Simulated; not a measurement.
Neutral erbium, configuration [Xe] 4f12 6s2.

Method: Dirac Kohn-Sham, PBE, spin-unpolarised, spherical densities, finite nucleus; open shells fill j = l - 1/2 first; Fermi nuclear charge, rms radius 5.2516 fm; computed with a radial shooting solver on a logarithmic mesh with Libxc functionals.

Energy parts (hartree):
| part | energy |
|---|---|
| total | -13098.4073 |
| kinetic | 14454.1362 |
| electron-nucleus | -32407.4485 |
| Hartree | 5134.1685 |
| exchange-correlation | -279.2635 |

Orbitals (lengths in bohr, moments of r in powers of bohr):
1s1/2: occ. 2; eigenvalue (hartree) -2105.509; <1/r> 77.54; small-component weight 6.48e-02
2s1/2: occ. 2; eigenvalue (hartree) -353.5228; <1/r> 18.65; small-component weight 1.45e-02
2p1/2: occ. 2; eigenvalue (hartree) -336.7599; <1/r> 18.63; small-component weight 1.45e-02
2p3/2: occ. 4; eigenvalue (hartree) -303.0663; <1/r> 16.15; small-component weight 1.33e-02
3s1/2: occ. 2; eigenvalue (hartree) -79.20413; <1/r> 6.826; small-component weight 4.66e-03
3p1/2: occ. 2; eigenvalue (hartree) -71.83972; <1/r> 6.742; small-component weight 4.60e-03
3p3/2: occ. 4; eigenvalue (hartree) -64.76303; <1/r> 6.110; small-component weight 4.27e-03
3d3/2: occ. 4; eigenvalue (hartree) -52.15499; <1/r> 5.995; small-component weight 4.15e-03
3d5/2: occ. 6; eigenvalue (hartree) -50.60838; <1/r> 5.841; small-component weight 4.05e-03
4s1/2: occ. 2; eigenvalue (hartree) -15.62037; <1/r> 2.855; small-component weight 1.50e-03
4p1/2: occ. 2; eigenvalue (hartree) -12.67592; <1/r> 2.746; small-component weight 1.41e-03
4p3/2: occ. 4; eigenvalue (hartree) -11.08394; <1/r> 2.527; small-component weight 1.29e-03
4d3/2: occ. 4; eigenvalue (hartree) -6.23567; <1/r> 2.305; small-component weight 1.11e-03
4d5/2: occ. 6; eigenvalue (hartree) -5.94640; <1/r> 2.251; small-component weight 1.07e-03
4f5/2: occ. 6; eigenvalue (hartree) -0.13541; <1/r> 1.658; small-component weight 6.37e-04
4f7/2: occ. 6; eigenvalue (hartree) -0.09570; <1/r> 1.626; small-component weight 6.18e-04
5s1/2: occ. 2; eigenvalue (hartree) -1.90114; <1/r> 1.064; small-component weight 3.01e-04
5p1/2: occ. 2; eigenvalue (hartree) -1.10921; <1/r> 0.9297; small-component weight 2.34e-04
5p3/2: occ. 4; eigenvalue (hartree) -0.91292; <1/r> 0.8510; small-component weight 2.01e-04
6s1/2: occ. 2; eigenvalue (hartree) -0.14084; <1/r> 0.3121; small-component weight 2.71e-05

The highest occupied level is 4f7/2 at -2.604 eV. Summed over all electrons, <r^2> = 75.16 bohr^2, which gives a Langevin (diamagnetic) susceptibility term of -59.5 x 10^-6 cm^3/mol. The electron density at the nucleus is 8.728e+05 e/bohr^3. The density falls to 0.001 e/bohr^3 at r = 5.10 bohr.

The run behind this needed 0.19 s of wall time on one thread (processor not recorded).
